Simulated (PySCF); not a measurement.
Isomers of C6H16NPSi.

All values: PBE0/pcSseg-1 (PySCF) at GFN2-xTB geometries, gas phase, one conformer each.

Question: Rank by dipole moment, highest first.
A. `[H]/[N:6]=[CH:5]\[CH2:4][C:2]([CH3:1])([CH3:3])[CH2:7][SiH2:8][PH2:9]` with C1–C2–C4–C5 -64°, C2–C4–C5–N6 116°, C1–C2–C7–Si8 -69°, C2–C7–Si8–P9 -82°, C7–Si8–P9–H -171° and -78°
B. `[H]/P=C(\N(C)C)[Si](C)(C)C`
C. `[CH3:1][CH2:2][P:3]1(=[NH:4])[CH2:5][CH2:6][SiH2:7][CH2:8][CH2:9]1` with C1–C2–P3–N4 -47°, C2–P3–C5–C6 175°, P3–C5–C6–Si7 -62°, C5–C6–Si7–C8 52°, C6–Si7–C8–C9 -53°
D. `[CH3:1][P:2]1(=[N:3][SiH3:4])[CH2:5][CH2:6][CH2:7][CH2:8][CH2:9]1` with C1–P2–C5–C6 66°, P2–C5–C6–C7 56°, C5–C6–C7–C8 -67°, C6–C7–C8–C9 66°
E. `[CH3:1][P:2]([CH2:3][SiH3:4])[N:5]1[CH2:6][CH2:7][CH2:8][CH2:9]1` with C1–P2–C3–Si4 171°, C1–P2–N5–C6 174°, P2–N5–C6–C7 87°, N5–C6–C7–C8 21°, C6–C7–C8–C9 4°, C7–C8–C9–N5 -27°
F. `[CH3:1][C@@H:2]1[CH2:3][CH2:4][N:5]([Si@@H:6]([CH3:7])[PH2:8])[CH2:9]1` with C4–N5–Si6–C7 -148°, N5–Si6–P8–H -81° and -173°, C1–C2–C3–C4 -161°, C2–C3–C4–N5 36°, C3–C4–N5–Si6 175°, C4–N5–C9–C2 -5°

Answer: D (4.77 D), B (3.68 D), A (3.09 D), C (2.80 D), F (1.83 D), E (1.07 D).

Question: Rank by the lowest IAO charge on any atom, highest value first.
A. `[CH3:1][P:2]1(=[N:3][SiH3:4])[CH2:5][CH2:6][CH2:7][CH2:8][CH2:9]1` with C1–P2–C5–C6 66°, P2–C5–C6–C7 56°, C5–C6–C7–C8 -67°, C6–C7–C8–C9 66°
B. `[CH3:1][N:2]=[P:3]1([CH2:4][SiH3:5])[CH2:6][CH2:7][CH2:8][CH2:9]1` with N2–P3–C4–Si5 57°, N2–P3–C6–C7 -140°, P3–C6–C7–C8 36°, C6–C7–C8–C9 -51°, C7–C8–C9–P3 41°
C. `[CH3:1][CH2:2]/[C:3]([SiH3:4])=[P:5]/[N:6]([CH3:7])[CH2:8][CH3:9]` with C1–C2–C3–Si4 173°, C3–P5–N6–C7 67°, P5–N6–C8–C9 -75°
D. `[CH3:1][CH2:2][P:3]1(=[NH:4])[CH2:5][CH2:6][SiH2:7][CH2:8][CH2:9]1` with C1–C2–P3–N4 -47°, C2–P3–C5–C6 175°, P3–C5–C6–Si7 -62°, C5–C6–Si7–C8 52°, C6–Si7–C8–C9 -53°
E. `[H]/P=C(\N(C)C)[Si](C)(C)C`

Answer: C (-0.538 e), E (-0.721 e), B (-0.824 e), D (-1.010 e), A (-1.073 e).

Question: Rank by LUMO energy, lowest first.
A. `[CH3:1][P:2]([CH2:3][SiH3:4])[N:5]1[CH2:6][CH2:7][CH2:8][CH2:9]1` with C1–P2–C3–Si4 171°, C1–P2–N5–C6 174°, P2–N5–C6–C7 87°, N5–C6–C7–C8 21°, C6–C7–C8–C9 4°, C7–C8–C9–N5 -27°
B. `[CH2:1]=[N:2][CH2:3][C:4]([CH3:5])([CH3:6])[CH2:7][SiH2:8][PH2:9]` with C1–N2–C3–C4 -134°, N2–C3–C4–C5 -60°, C3–C4–C7–Si8 53°, C4–C7–Si8–P9 169°, C7–Si8–P9–H -177° and -84°
C. `[CH3:1][CH2:2][P:3]1(=[NH:4])[CH2:5][CH2:6][SiH2:7][CH2:8][CH2:9]1` with C1–C2–P3–N4 -47°, C2–P3–C5–C6 175°, P3–C5–C6–Si7 -62°, C5–C6–Si7–C8 52°, C6–Si7–C8–C9 -53°
D. `[CH3:1][CH2:2]/[C:3]([SiH3:4])=[P:5]/[N:6]([CH3:7])[CH2:8][CH3:9]` with C1–C2–C3–Si4 173°, C3–P5–N6–C7 67°, P5–N6–C8–C9 -75°
E. `[H]/[N:6]=[CH:5]\[CH2:4][C:2]([CH3:1])([CH3:3])[CH2:7][SiH2:8][PH2:9]` with C1–C2–C4–C5 -64°, C2–C4–C5–N6 116°, C1–C2–C7–Si8 -69°, C2–C7–Si8–P9 -82°, C7–Si8–P9–H -171° and -78°
F. `[H]/P=C(\N(C)C)[Si](C)(C)C`

Answer: D (-1.39 eV), F (-0.66 eV), B (-0.32 eV), E (-0.01 eV), A (0.64 eV), C (0.81 eV).

All values together:

```csv
SMILES,μ (D),HOMO (eV),LUMO (eV),lowest IAO charge (e),highest IAO charge (e),lowest Hirshfeld charge (e),highest Hirshfeld charge (e)
[H]/N=C\CC(C)(C)C[SiH2]P,3.09,-7.19,-0.01,-0.525 (C),+0.559 (Si),-0.237 (N),+0.284 (Si)
CCP1(=N)CC[SiH2]CC1,2.80,-6.24,0.81,-1.010 (N),+1.334 (P),-0.402 (N),+0.405 (P)
CC/C([SiH3])=P/N(C)CC,1.02,-5.82,-1.39,-0.538 (C),+0.578 (Si),-0.155 (C),+0.285 (Si)
C=NCC(C)(C)C[SiH2]P,1.76,-7.22,-0.32,-0.528 (C),+0.560 (Si),-0.159 (C),+0.275 (Si)
CP(C[SiH3])N1CCCC1,1.07,-5.64,0.64,-0.733 (C),+0.601 (P),-0.209 (C),+0.302 (Si)
[H]/P=C(\N(C)C)[Si](C)(C)C,3.68,-5.55,-0.66,-0.721 (C),+1.042 (Si),-0.219 (C),+0.391 (Si)
CN=P1(C[SiH3])CCCC1,3.21,-5.66,0.80,-0.824 (N),+1.321 (P),-0.322 (N),+0.400 (P)
CP1(=N[SiH3])CCCCC1,4.77,-6.39,0.83,-1.073 (N),+1.367 (P),-0.410 (N),+0.417 (P)
C[C@@H]1CCN([Si@@H](C)P)C1,1.83,-6.06,0.86,-0.726 (C),+0.869 (Si),-0.218 (C),+0.340 (Si)
```

Conformers: `[H]/[N:6]=[CH:5]\[CH2:4][C:2]([CH3:1])([CH3:3])[CH2:7][SiH2:8][PH2:9]` with C1–C2–C4–C5 -64°, C2–C4–C5–N6 116°, C1–C2–C7–Si8 -69°, C2–C7–Si8–P9 -82°, C7–Si8–P9–H -171° and -78°; `[CH3:1][CH2:2][P:3]1(=[NH:4])[CH2:5][CH2:6][SiH2:7][CH2:8][CH2:9]1` with C1–C2–P3–N4 -47°, C2–P3–C5–C6 175°, P3–C5–C6–Si7 -62°, C5–C6–Si7–C8 52°, C6–Si7–C8–C9 -53°; `[CH3:1][CH2:2]/[C:3]([SiH3:4])=[P:5]/[N:6]([CH3:7])[CH2:8][CH3:9]` with C1–C2–C3–Si4 173°, C3–P5–N6–C7 67°, P5–N6–C8–C9 -75°; `[CH2:1]=[N:2][CH2:3][C:4]([CH3:5])([CH3:6])[CH2:7][SiH2:8][PH2:9]` with C1–N2–C3–C4 -134°, N2–C3–C4–C5 -60°, C3–C4–C7–Si8 53°, C4–C7–Si8–P9 169°, C7–Si8–P9–H -177° and -84°; `[CH3:1][P:2]([CH2:3][SiH3:4])[N:5]1[CH2:6][CH2:7][CH2:8][CH2:9]1` with C1–P2–C3–Si4 171°, C1–P2–N5–C6 174°, P2–N5–C6–C7 87°, N5–C6–C7–C8 21°, C6–C7–C8–C9 4°, C7–C8–C9–N5 -27°; `[CH3:1][N:2]=[P:3]1([CH2:4][SiH3:5])[CH2:6][CH2:7][CH2:8][CH2:9]1` with N2–P3–C4–Si5 57°, N2–P3–C6–C7 -140°, P3–C6–C7–C8 36°, C6–C7–C8–C9 -51°, C7–C8–C9–P3 41°; `[CH3:1][P:2]1(=[N:3][SiH3:4])[CH2:5][CH2:6][CH2:7][CH2:8][CH2:9]1` with C1–P2–C5–C6 66°, P2–C5–C6–C7 56°, C5–C6–C7–C8 -67°, C6–C7–C8–C9 66°; `[CH3:1][C@@H:2]1[CH2:3][CH2:4][N:5]([Si@@H:6]([CH3:7])[PH2:8])[CH2:9]1` with C4–N5–Si6–C7 -148°, N5–Si6–P8–H -81° and -173°, C1–C2–C3–C4 -161°, C2–C3–C4–N5 36°, C3–C4–N5–Si6 175°, C4–N5–C9–C2 -5°.

Timing: 9 timed runs behind this (PBE0/pcSseg-1 NMR shielding; inputs of 25 atoms) took 45 s to 3.9 min of wall time each (median 55 s), on one thread of various AMD EPYC, Arm Neoverse and Intel Xeon processors (where recorded). Some hosts were shared with other jobs.
